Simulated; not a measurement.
Reactions of CH₃BCl₂Se, SMILES `C[Se]B(Cl)Cl`.

Gas-phase electronic energies from the program, PBE0-D4/def2-TZVP geometries. CCSD(T)/CBS adds triple-zeta CCSD(T) − MP2 to the extrapolated MP2 energy (def2 sets, frozen cores). This one scheme is used for every species. def2 core potentials past Kr. For Ge, In, Se outer-core shells are correlated without core-valence functions, which leaves a few kJ/mol of doubt a bond. Scalar relativity is left out up to krypton. Each species was taken in one conformer, which may not be the lowest.

(1) Order these by ΔE at CCSD(T)/CBS, lowest first. (An estimate is asked.)
A. `C[Se]B(Cl)Cl` + `C[NH][GeH]([OH])[Cl]` → `C[NH][GeH]([Cl])[O]C` + `ClB(Cl)[SeH]`
B. `C[Se]B(Cl)Cl` + `CC=O` → `C[Se]C(C)=O` + `ClBCl`
C. `C[Se]B(Cl)Cl` + `[Cl][InH2]` → `C[Se][InH][Cl]` + `ClBCl`
D. `C[Se]B(Cl)Cl` + PH₃ → `C[Se]P` + `ClBCl`
E. `C[Se]B(Cl)Cl` + HCl → `ClB(Cl)Cl` + `C[SeH]`
F. `C[Se]B(Cl)Cl` + SiH₄ → `[SiH3]B(Cl)Cl` + `C[SeH]`
G. `C[Se]B(Cl)Cl` + SiH₄ → `C[Se][SiH3]` + `ClBCl`

Largest T1 diagnostic: 0.014, for `CC=O`.

## Answers

(1) C (-45.6 kJ/mol), E (+3.0 kJ/mol), G (+13.9 kJ/mol), D (+52.6 kJ/mol), A (+61.8 kJ/mol), B (+72.1 kJ/mol), F (+91.3 kJ/mol).

Wall-clock times of runs on species here: PBE0-D4/def2-TZVP vibrational analysis (14 runs), 1.5 s to 4 min each. They ran on 2 to 4 threads of various AMD EPYC and Arm Neoverse processors (where recorded). Some shared hosts; development build.
